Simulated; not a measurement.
Two isomers of CH9BSi3: A = `[SiH3]B1C[SiH]1[SiH3]`, B = `[SiH3][Si]1([SiH3])BC1`.

Calculated with an electronic-structure code (gas phase, PBE0-D4/def2-TZVP geometries, no zero-point term in ΔE). CBS: MP2 limit from def2 TZ/QZ plus the TZ coupled-cluster correction, frozen cores. DFT in def2-TZVPP. B3LYP here is the variant with VWN-RPA as its local correlation; programs differ in this.

Question: Which is lower in electronic energy at CCSD(T)/CBS, and by how much? (An estimate is asked.)

Answer: The calculation gave: B, by 11.9 kJ/mol.

Question: Give E(B) − E(A) in kJ/mol with B3LYP, B2PLYP, PBE0-D4, B3LYP-D4, CCSD(T)/def2-TZVPP, HF/def2-TZVPP, ωB97M-V. (Estimate.)

Answer: The calculation gave: B3LYP -10.9, B2PLYP -11.1, PBE0-D4 -15.4, B3LYP-D4 -12.8, CCSD(T)/def2-TZVPP -10.8, HF/def2-TZVPP -10.8, ωB97M-V -10.8. None reverses the order clearly.

Largest T1 diagnostic: 0.015.

Wall times of runs on species here: CCSD(T)/def2-TZVPP single point (2 runs), 7.4 to 13 min each. They ran on 4 threads of Arm Neoverse V2 or Intel Xeon Platinum 8375C. Shared hosts; development build.
